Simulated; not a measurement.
All-electron atom: Pa4+ in [Xe] 4f14 5d10 5f1 6s1 6p6 7p1 (not the ground configuration).

Method: scalar-relativistic Kohn-Sham, r2SCAN, spin-unpolarised, spherical densities, finite nucleus; meta-GGA in the generalised Kohn-Sham scheme; Fermi nuclear charge, rms radius 5.6995 fm; computed with a radial shooting solver on a logarithmic mesh with Libxc functionals.

Energy parts (eV):
total: -739853.19
kinetic: 865238.48
electron-nucleus: -1864549.21
Hartree: 272009.96
exchange-correlation: -12552.42

Orbitals (lengths in bohr, moments of r in powers of bohr; r(max) is where P^2 peaks):
[
 {"orbital": "1s", "occ.": "2", "eigenvalue (eV)": "-113063.7", "r(max)": "0.008288"},
 {"orbital": "2s", "occ.": "2", "eigenvalue (eV)": "-21126.34", "r(max)": "0.04911"},
 {"orbital": "2p", "occ.": "6", "eigenvalue (eV)": "-17631.76", "r(max)": "0.04184"},
 {"orbital": "3s", "occ.": "2", "eigenvalue (eV)": "-5363.006", "r(max)": "0.1388"},
 {"orbital": "3p", "occ.": "6", "eigenvalue (eV)": "-4386.446", "r(max)": "0.1413"},
 {"orbital": "3d", "occ.": "10", "eigenvalue (eV)": "-3520.487", "r(max)": "0.1156"},
 {"orbital": "4s", "occ.": "2", "eigenvalue (eV)": "-1399.479", "r(max)": "0.3096"},
 {"orbital": "4p", "occ.": "6", "eigenvalue (eV)": "-1079.095", "r(max)": "0.3301"},
 {"orbital": "4d", "occ.": "10", "eigenvalue (eV)": "-749.2877", "r(max)": "0.3335"},
 {"orbital": "4f", "occ.": "14", "eigenvalue (eV)": "-398.5279", "r(max)": "0.2914"},
 {"orbital": "5s", "occ.": "2", "eigenvalue (eV)": "-344.7812", "r(max)": "0.6472"},
 {"orbital": "5p", "occ.": "6", "eigenvalue (eV)": "-246.4651", "r(max)": "0.7173"},
 {"orbital": "5d", "occ.": "10", "eigenvalue (eV)": "-140.0305", "r(max)": "0.8121"},
 {"orbital": "5f", "occ.": "1", "eigenvalue (eV)": "-43.8515", "r(max)": "1.067"},
 {"orbital": "6s", "occ.": "1", "eigenvalue (eV)": "-88.2819", "r(max)": "1.369"},
 {"orbital": "6p", "occ.": "6", "eigenvalue (eV)": "-62.4304", "r(max)": "1.597"},
 {"orbital": "7p", "occ.": "1", "eigenvalue (eV)": "-24.8996", "r(max)": "3.521"}
]

The highest occupied level is 7p at -24.900 eV. The electron density at the nucleus is 6.294e+06 e/bohr^3 (large components only). The density falls to 0.001 e/bohr^3 at r = 4.53 bohr. Summed over all electrons, <r^2> = 58.70 bohr^2, which gives a Langevin (diamagnetic) susceptibility term of -46.5 x 10^-6 cm^3/mol.

Run on one thread of a shared host, so times are rough (Arm Neoverse N1): 0.21 s of CPU time, 0.21 s wall, 12 iterations on 2266 mesh points.
